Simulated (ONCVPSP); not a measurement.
Configuration tests for polonium (ONCV)

```
Element                 : polonium (Po)
Generator               : ONCVPSP 4.0.1
Type                    : optimised norm-conserving Vanderbilt (ONCV)
Functional              : PBEsol
Relativity              : fully relativistic
Frozen core             : [Kr] 4d10 4f14 5s2
Valence charge          : 22
Reference configuration : 5p6 5d10 6s2 6p2 (charge +2)
Partial waves           : 6s: rc 1.95 bohr, ncon 3, nbas 7, qcut 2.8 1/bohr, 1 projector; 5p+6p: rc 1.35 bohr, ncon 4, nbas 9, qcut 12.1 1/bohr, 2 projectors; 5d: rc 1.80 bohr, ncon 4, nbas 8, qcut 7.3 1/bohr, 2 projectors, debl 3 Ha
Local potential         : polynomial inside 1.35 bohr (lpopt 5, dvloc0 0 Ha)
Core correction         : none
```

Open shells are filled in proportion to 2j + 1.

Energies are relative to the spin-unpolarised reference configuration 5p6 5d10 6s2 6p2; without spin polarisation the order of configurations can differ from experiment.

```tsv
valence configuration	charge	ΔE all-electron (eV)	error AE − PS (meV)
5p6 5d10 6s2 6p4	0	-26.679	+0.7
5p6 5d10 6s2 6p3	+1	-17.253	+0.1
5p6 5d10 6s2 6p1	+3	25.807	+2.1
5p6 5d10 6s1 6p5	0	-15.477	-15
```

Note: ghosts flagged at negative energy: s at -160.5 eV; no localised positive-energy state flagged. A true bound ghost makes a file unfit for plane-wave use.

Time and hardware: the ONCVPSP run behind this took 7.8 s on one thread (processor not recorded).
